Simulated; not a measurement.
Correlation energies from several functionals, in hartree. Species: Po4+ [Hg]; Kr [Kr]. All-electron calculation, non-relativistic Kohn-Sham, r2SCAN, spin-polarised, spherical densities, point nucleus; meta-GGA in the generalised Kohn-Sham scheme. Program: a radial shooting solver on a logarithmic mesh with Libxc functionals. Every spin shell is full or empty, so the densities are truly spherical. Functionals are evaluated on that one density, not self-consistently.

PW92: Po4+ -8.5828; Kr -3.2695
VWN5: Po4+ -8.6175; Kr -3.2842
PZ: Po4+ -8.5913; Kr -3.2677
Wigner: Po4+ -4.3599; Kr -1.9088
PBEsol: Po4+ -5.6401; Kr -2.0155
PW91: Po4+ -5.4152; Kr -1.9133
OP (B88): Po4+ -4.3590; Kr -1.6897
TPSS: Po4+ -5.0424; Kr -1.7695
revTPSS: Po4+ -5.0811; Kr -1.7966
SCAN: Po4+ -5.0632; Kr -1.7586
r2SCAN: Po4+ -5.0788; Kr -1.7723
B95: Po4+ -6.3013; Kr -2.1126

Of two timed runs behind this, the shorter needed 0.15 s of wall time and the longer 0.2 s, on one thread (processor not recorded).
